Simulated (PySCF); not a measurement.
## Ionisation energy of Es(78+) by level of theory

Es(78+) [Ar] 3d3 [3d3/2^3, M_J = 3/2] → Es(79+) [Ar] 3d2 [3d3/2^2, M_J = 2], as a difference of total energies. Computed with PySCF 2.14 in an uncontracted even-tempered set (15 s from 31 bohr⁻², ratio 2.8; 13 p from 41 bohr⁻², ratio 2.8; 8 d from 41 bohr⁻², ratio 2.8; 3 f from 130 bohr⁻², ratio 3), with the two-component X2C-1e Hamiltonian. Correlated levels: [Ne] frozen; the 70 highest virtual spinors dropped. "Screened" scales the spin-orbit matrix elements by Boettger's factors to mimic the two-electron term; Breit and QED terms are absent.

```tsv
method	ionisation energy (eV)
GHF (spin-free)	10449.9
GMP2 (spin-free)	10449.7
GHF (screened spin-orbit)	10603.8
GMP2 (screened spin-orbit)	10604.7
```

Breit and QED terms and the two-electron picture change are absent.

The spin-free rows relax to the high-spin LS determinant and lack the spin-orbit shift.

The labels give the starting determinants; with spin-orbit coupling the two ends relaxed to ⟨J²⟩ = 3.75, ⟨L²⟩ = 7.56, ⟨S²⟩ = 2.20 and ⟨J²⟩ = 6.00, ⟨L²⟩ = 10.16, ⟨S²⟩ = 1.68.

For comparison: 10590 ± 120 eV (theoretical estimate listed by NIST; NIST Atomic Spectra Database, ionization energies).
